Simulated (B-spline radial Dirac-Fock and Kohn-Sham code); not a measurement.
Level of theory: Dirac-Fock energy differences between relaxed states, corrected for Breit and QED terms; an atomic code on a B-spline grid. Free neutral atoms.

Problem. Order these X-ray lines by photon energy, lowest first.
A. Hg Lγ6
B. Rb Kβ3
C. Tm Lη
D. Hf Lβ4
E. Tl Lη
F. Fr Lβ4

Solution. C (7305.0 eV), D (8909.7 eV), E (10986.2 eV), A (14201.0 eV), F (14318.1 eV), B (14948.1 eV).

Values without a named source are computed, but for edge energies of neutral atoms, which are taken from tables.
